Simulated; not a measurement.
`[SiH3]O[SiH2][SiH3]` + `[NH2][GeH3]` → `[SiH3][SiH2][NH][GeH3]` + `O[SiH3]` at 400 K and 1 bar (ligand exchange at the Si–O bond).

Computed with an electronic-structure code on PBE0-D4/def2-TZVP structures; ΔE is electronic, products minus reactants. CBS: MP2 limit from def2 TZ/QZ plus the TZ coupled-cluster correction, frozen cores. For Ge outer-core shells are correlated without core-valence functions, which leaves a few kJ/mol of doubt a bond. Scalar relativity is left out up to krypton. Each species was taken in one conformer, which may not be the lowest.

```json
{"species": "`[SiH3]O[SiH2][SiH3]`", "CCSD(T)/CBS energy (Eh)": "-947.28799", "H − E (kJ/mol)": "227.3", "S (J/(mol·K))": "436.0"}
{"species": "`[NH2][GeH3]`", "CCSD(T)/CBS energy (Eh)": "-2133.81884", "H − E (kJ/mol)": "149.5", "S (J/(mol·K))": "296.9"}
{"species": "`[SiH3][SiH2][NH][GeH3]`", "CCSD(T)/CBS energy (Eh)": "-2714.39913", "H − E (kJ/mol)": "255.0", "S (J/(mol·K))": "448.9"}
{"species": "`O[SiH3]`", "CCSD(T)/CBS energy (Eh)": "-366.69042", "H − E (kJ/mol)": "120.0", "S (J/(mol·K))": "276.4"}
```

H − E and S are ideal-gas, rigid-rotor, harmonic terms from PBE0-D4/def2-TZVP, for one conformer and one mirror image of each species. 1 Eh = 2625.50 kJ/mol, R = 8.31446 J/(mol·K).

Question: By hand: ΔE, ΔH, ΔS and ΔG.

Answer: ΔE = (-2714.39913) + (-366.69042) − (-947.28799) − (-2133.81884) = 0.01728 Eh = 45.4 kJ/mol. Δ(H − E) = 255.0 + 120.0 − 227.3 − 149.5 = -1.8, so ΔH = 43.6 kJ/mol. ΔS = 448.9 + 276.4 − 436.0 − 296.9 = -7.6 J/(mol·K). ΔG = 43.6 − 400 × (-7.6)/1000 = 46.6 kJ/mol.

Question: By hand: the equilibrium constant, and the temperature at which ΔG would vanish if ΔH and ΔS stayed fixed.

Answer: log₁₀ K = −ΔG/(RT ln 10) = -6.1. ΔH and −TΔS have one sign here, so there is no such temperature.

The number of gas molecules stays the same, so ΔS is small and ΔH decides. A doubt of 5 kJ/mol in ΔE shifts log₁₀ K by 0.7 here. Other conformers and mirror images would add mixing entropy, several J/(mol·K) or more a flexible species. Modes under 60 cm⁻¹, often nearly free rotors, make the harmonic entropy too high. These are equilibria of isolated gas molecules and say nothing of rates. Largest T1 diagnostic: 0.012 (customary marks: 0.02 for closed shells, 0.045 for open ones).

ΔS is within the doubt of such terms, so its sign, and with it that verdict, could turn.

Wall-clock times of runs on species here (6 to 13 atoms): PBE0-D4/def2-TZVP relaxation (4 runs), 6 s to 3.1 min each; PBE0-D4/def2-TZVP vibrational analysis (4 runs), 22 s to 2.3 min each. They ran on 2 to 4 threads of AMD EPYC 9R45 (where recorded). Some hosts were shared with other jobs. The program was a development build.
